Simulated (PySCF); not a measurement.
**Dipole response of Po (polonium, neutral)**

[Xe] 4f14 5d10 6s2 6p4, high-spin 3P determinant. All numbers are calculated (PySCF 2.14, scalar relativity by spin-free X2C-1e, in x2c-TZVPPall with one added diffuse shell each of s, p, d, f type (12s8p7d4f, 99 functions)). Coupled (time-dependent) response in atomic units; α is the mean over directions.

```tsv
method	mean α (bohr³)	α xx, yy, zz	C₆ (like pair)	S(−4)
PBE0	45.98	42.67, 52.59, 42.67	566.4	495.2
```

S(−4) is the Cauchy moment in α(ω) = α(0) + S(−4) ω² + …

Reference α: 44 ± 4 bohr³ (recommended; Schwerdtfeger and Nagle, table of static dipole polarizabilities (2023 update)). Published C₆: 424.0 (Gould and Bucko (2016)).

Spin-orbit coupling is absent.

α(iu) at PBE0:

```csv
u (hartree),α(iu) (bohr³)
0,45.98
0.0500,44.78
0.100,41.64
0.200,33.13
0.300,25.53
0.500,15.87
0.750,9.948
1.00,6.949
1.50,4.121
2.00,2.819
3.00,1.611
5.00,0.7431
```

A single London oscillator, α(iu) = α/(1 + u²/ω²), gives C₆ = (3/4) ω α². Matching the computed C₆ needs ω = 4 × 566.4 / (3 × 45.98²) = 0.357 hartree.

The components differ because the open shell of this determinant is not spherical; for a pure term their mean is the scalar polarisability.

Spin-orbit coupling is strong in this species (close to jj coupling), so the high-spin LS determinant is a model state, not a physical level.
